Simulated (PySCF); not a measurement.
PySCF was given this input:
```python
from pyscf import gto, scf, dft
from pyscf.geomopt import geometric_solver

mol = gto.M(
    atom='''
S    -0.88081212   -0.00749778    0.53445721
S     0.86446522    0.17377101   -0.51523021
H    -1.53371068   -0.88713784   -0.37774378
H     1.54302148   -0.84433057    0.22790580
''',
    basis='sto-3g',
    verbose=3,
)

def method(m):
    mf = dft.RKS(m)
    mf.xc = 'b3lyp'
    return mf

conv, mol_eq = geometric_solver.kernel(method(mol), maxsteps=100)
print('optimisation converged:', conv)
print(mol_eq.tostring(format='xyz'))
mf = method(mol_eq)
mf.kernel()
```

Q: Estimate the total energy at the end of the optimisation that B3LYP/STO-3G (PySCF) returns for this input.

A: -788.7339 Eh

Q: What is the computed HOMO-LUMO gap (B3LYP/STO-3G)?

A: 7.06 eV

Q: What is the computed Mulliken (on the basis functions themselves) charges in atom order (B3LYP/STO-3G)?

A: S1 0.02, S2 0.02, H3 -0.02, H4 -0.02

Q: Estimate the number of basis functions that B3LYP/STO-3G returns for this input.

A: 20
